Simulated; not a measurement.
Correlation energies from several functionals, in hartree. Species: Rn13+ [Xe] 4f14 5d5; No2+ [Rn] 5f14; Cu [Ar] 3d10 4s1; Hg [Hg]; Cs+ [Xe]. All-electron calculation, non-relativistic Kohn-Sham, LDA (Slater exchange, Perdew-Wang correlation), spin-polarised, spherical densities, point nucleus. Program: a radial shooting solver on a logarithmic mesh with Libxc functionals. Every spin shell is full or empty, so the densities are truly spherical. Functionals are evaluated on that one density, not self-consistently.

PW92: Rn13+ -8.1647; No2+ -10.912; Cu -2.5436; Hg -8.3219; Cs+ -5.2402
VWN5: Rn13+ -8.1975; No2+ -10.955; Cu -2.5558; Hg -8.3557; Cs+ -5.2625
PZ: Rn13+ -8.1686; No2+ -10.926; Cu -2.5387; Hg -8.3288; Cs+ -5.2409
Wigner: Rn13+ -3.9261; No2+ -5.4573; Cu -1.5144; Hg -4.3264; Cs+ -2.8925
Chachiyo: Rn13+ -8.0811; No2+ -10.803; Cu -2.5035; Hg -8.2302; Cs+ -5.1730
PBEsol: Rn13+ -5.2718; No2+ -7.3216; Cu -1.5387; Hg -5.4875; Cs+ -3.3305
PW91: Rn13+ -5.0786; No2+ -7.0381; Cu -1.4557; Hg -5.2567; Cs+ -3.1824
TPSS: Rn13+ -4.7057; No2+ -6.5782; Cu -1.3432; Hg -4.9000; Cs+ -2.9493
revTPSS: Rn13+ -4.7363; No2+ -6.6229; Cu -1.3660; Hg -4.9429; Cs+ -2.9839
SCAN: Rn13+ -4.7135; No2+ -6.6455; Cu -1.3652; Hg -4.9460; Cs+ -2.9386
r2SCAN: Rn13+ -4.7296; No2+ -6.6492; Cu -1.3727; Hg -4.9618; Cs+ -2.9578
Tao-Mo: Rn13+ -4.6072; No2+ -6.4657; Cu -1.2770; Hg -4.7922; Cs+ -2.8500

Timing: 5 timed runs behind this took 0.22 to 0.37 s of wall time each (median 0.28 s), on one thread (processor not recorded).
